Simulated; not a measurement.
Reaction (ligand exchange at the Si–Cl bond): `N[SiH2][SiH2]Cl` + CH₃SH → `CS[SiH2][SiH2]N` + HCl

Gas-phase electronic energies from the program, PBE0-D4/def2-TZVP geometries. CBS: MP2 limit from def2 TZ/QZ plus the TZ coupled-cluster correction, frozen cores. This one scheme is used for every species. Functionals use def2-TZVPP. B3LYP here is the variant with VWN-RPA as its local correlation; programs differ in this. Each species was taken in one conformer, which may not be the lowest.

```
             level  ΔE (kJ/mol)  difference from CCSD(T)/CBS
            PBE-D4         26.5                         -5.8
         r2SCAN-D4         32.1                         -0.2
           PBE0-D4         29.2                         -3.1
          B3LYP-D4         33.4                          1.1
           ωB97X-V         36.1                          3.8
           ωB97M-V         35.2                          2.9
            B2PLYP         39.8                          7.5
               PBE         33.5                          1.2
            r2SCAN         34.3                          2.0
              PBE0         35.6                          3.3
             B3LYP         44.5                         12.2
     HF/def2-TZVPP         55.7                         23.4
    MP2/def2-TZVPP         31.1                         -1.2
SCS-MP2/def2-TZVPP         36.4                          4.1
   CCSD/def2-TZVPP         36.2                          3.9
CCSD(T)/def2-TZVPP         32.2                         -0.1
     HF/def2-QZVPP         56.5                         24.2
    MP2/def2-QZVPP         31.4                         -0.9
SCS-MP2/def2-QZVPP         36.8                          4.5
      HF/CBS(def2)         56.6                         24.3
     MP2/CBS(def2)         31.2                         -1.1
    CCSD/CBS(def2)         36.3                          4.0
       CCSD(T)/CBS         32.3                            0
```

Largest T1 diagnostic among the species: 0.011.

The D4 term adds −11.0 kJ/mol with B3LYP and −6.4 kJ/mol with PBE0; it sums over pairs of atoms, weighted by their polarisabilities, and B3LYP, whose exchange is more repulsive, gets the larger term. In def2-TZVPP, CCSD(T) changes the Hartree–Fock value by −23.4 kJ/mol (the triples alone add −4.0 kJ/mol) and MP2 changes it by −24.6 kJ/mol.

CCSD(T)/CBS has its own doubt, a few kJ/mol and more with outer-core shells, so smaller differences from it don't rank the levels.

Wall times of runs on species here (2 to 14 atoms): B97M-V/def2-TZVPP single point (3 runs), 0.7 to 17 s each on 2 to 4 threads; wB97X-V/def2-TZVPP single point (4 runs), 0.6 to 14 s each on 2 to 4 threads, plus one NVIDIA H100 GPU for one of the runs; CCSD(T)/def2-TZVPP single point (4 runs), 0.25 s to 7.2 min each on 2 to 4 threads, plus one NVIDIA H100 GPU for one of the runs; PBE0-D4/def2-TZVP relaxation (4 runs), 0.65 to 92 s each on 2 to 4 threads, plus one NVIDIA H100 GPU for one of the runs. They ran on various AMD EPYC, Arm Neoverse and Intel Xeon processors (where recorded). Some hosts and some GPUs were shared with other jobs. The program was a development build.
